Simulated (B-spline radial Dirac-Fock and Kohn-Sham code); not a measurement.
**The free hassium atom: differential elastic cross section for electrons at 271 eV**

Method: relativistic (Dirac) partial waves in the static field of the Dirac-Fock atom with Furness-McCarthy exchange, without polarisation or absorption potentials. Computed with an atomic code on a B-spline grid. Below a few hundred eV the neglected polarisation potential matters, most of all at small angles.

The run's input, task.json:

```json
{"items": [{
  "Z": 108,
  "q": 0,
  "cfg": [[1, 0, 2], [2, 0, 2], [2, 1, 6], [3, 0, 2], [3, 1, 6], [3, 2, 10], [4, 0, 2], [4, 1, 6], [4, 2, 10], [4, 3, 14], [5, 0, 2], [5, 1, 6], [5, 2, 10], [5, 3, 14], [6, 0, 2], [6, 1, 6], [6, 2, 6], [7, 0, 2]],
  "A": 269,
  "rrms": 5.9666,
  "do": "elastic",
  "energies": [[271.0, 0]],
  "theta": [0, 10, 20, 30, 40, 50, 60, 70, 80, 90, 100, 110, 120, 130, 140, 150, 160, 170, 180]
}]}
```

Command: `python xray2_run.py task.json out`

| θ (°) | dσ/dΩ (a₀²/sr) | Sherman function |
| --- | --- | --- |
| 0 | 105 | 0.000 |
| 10 | 35.9 | 0.001 |
| 20 | 1.14 | -0.143 |
| 30 | 1.62 | -0.004 |
| 40 | 1.25 | 0.132 |
| 50 | 0.0997 | 0.801 |
| 60 | 0.248 | -0.481 |
| 70 | 0.490 | -0.411 |
| 80 | 0.357 | -0.318 |
| 90 | 0.378 | 0.089 |
| 100 | 0.371 | 0.287 |
| 110 | 0.101 | 0.626 |
| 120 | 0.108 | -0.328 |
| 130 | 0.505 | -0.192 |
| 140 | 0.506 | -0.161 |
| 150 | 0.0703 | -0.315 |
| 160 | 0.395 | 0.058 |
| 170 | 1.77 | 0.015 |
| 180 | 2.61 | 0.000 |

The total elastic cross section is 14.6 a₀², the first transport cross section 4.87 a₀² and the second, weighted with (3/2) sin²θ, 4.92 a₀². The mean deflection is ⟨1 − cos θ⟩ = 0.334, and 15 % of the collisions scatter beyond 90°.

On this grid of angles the cross section has minima near 20°, 50°, 80°, 110°, 150°, from interference among the few low partial waves with large phase shifts.

Phase shifts modulo π (rad) for κ = −1 to −5: -0.566, -0.115, 0.408, 0.543, 0.107.
